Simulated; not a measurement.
Results of a calculation; reference values are marked as such.
All-electron atom: Cd3+ in [Kr] 4d9 (the NIST ground configuration). Code: a radial shooting solver on a logarithmic mesh with Libxc functionals. Model: Dirac Kohn-Sham, LDA (Slater exchange, Perdew-Zunger correlation), spin-unpolarised, spherical densities, finite nucleus; open shells are shared between the two j in proportion to 2j + 1; Fermi nuclear charge, rms radius 4.6087 fm.

Normalised radial functions P(r) = r R(r) (large component), r in bohr:

r	4p1/2	4d5/2
0.001547	0.0036	0.0000
0.002015	0.0052	0.0000
0.002624	0.0075	0.0000
0.003417	0.0111	0.0000
0.004449	0.0165	0.0001
0.005793	0.0248	0.0002
0.007483	0.0368	0.0004
0.009744	0.0552	0.0009
0.01269	0.0823	0.0019
0.01652	0.1209	0.0040
0.02151	0.1735	0.0081
0.02801	0.2406	0.0161
0.03648	0.3174	0.0311
0.04712	0.3875	0.0570
0.06135	0.4280	0.1017
0.07989	0.3952	0.1714
0.104	0.2468	0.2684
0.1355	-0.0290	0.3822
0.1764	-0.3704	0.4796
0.2297	-0.6224	0.5027
0.2967	-0.5975	0.3920
0.3863	-0.2000	0.1090
0.503	0.4461	-0.3009
0.655	1.0085	-0.7065
0.8529	1.1838	-0.9494
1.111	0.9510	-0.9511
1.446	0.5507	-0.7599
1.868	0.2348	-0.4978
2.432	0.0660	-0.2526
3.167	0.0113	-0.0939
4.124	0.0010	-0.0233

4p1/2: eigenvalue -106.43 eV, 2 radial nodes at r = 0.132, 0.422 bohr, <r> = 0.932 bohr, 90 % of the charge inside 1.37 bohr. 4d5/2: eigenvalue -45.732 eV, 1 radial node at r = 0.417 bohr, <r> = 1.20 bohr, 90 % of the charge inside 1.87 bohr.

Timing: the run behind this took 0.1 s of wall time on one thread (processor not recorded).
